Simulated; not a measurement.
The numbers below are computed, except where a source is named.
Fm15+, configuration [Hg] 5f5. Code: a radial shooting solver on a logarithmic mesh with Libxc functionals. Model: scalar-relativistic Kohn-Sham, BLYP, spin-polarised, spherical densities, finite nucleus; open shells are filled with parallel spins first (spin-orbit coupling, left out, can overturn this in heavy ions); Fermi nuclear charge, rms radius 5.89 fm (estimated from 0.836 A^(1/3) + 0.57 fm).

Unscreened Slater integrals over Kohn-Sham orbitals (cm^-1). They are taken over the spin-up orbitals.

integral,value
"F0(5f,5f)",231930
"F2(5f,5f)",120800
"F4(5f,5f)",81385
"F6(5f,5f)",60785
"F0(5f,6s)",199150
"G3(5f,6s)",53045
"F0(5f,5d)",250550
"F2(5f,5d)",128520
"F4(5f,5d)",86264
"G1(5f,5d)",158820
"G3(5f,5d)",100340
"G5(5f,5d)",72534
"F0(5f,5p)",261530
"F2(5f,5p)",128410
"G2(5f,5p)",114160
"G4(5f,5p)",78666
"F0(6s,6s)",181430
"F0(6s,5d)",208980
"G2(6s,5d)",37240
"F0(6s,5p)",214380
"G1(6s,5p)",22187
"F0(5d,5d)",275620
"F2(5d,5d)",146560
"F4(5d,5d)",100670
"F0(5d,5p)",291120
"F2(5d,5p)",153420
"G1(5d,5p)",192520
"G3(5d,5p)",122110
"F0(5p,5p)",310540
"F2(5p,5p)",167390

Derived for the open shells (J is the average intra-shell exchange parameter used in DFT+U). 5f: F4/F2 = 0.674, F6/F2 = 0.503, J = (286 F2 + 195 F4 + 250 F6)/6435 = 10200 cm^-1.

Time and hardware: the calculation behind this needed 0.4 s of wall time on one thread (processor not recorded).
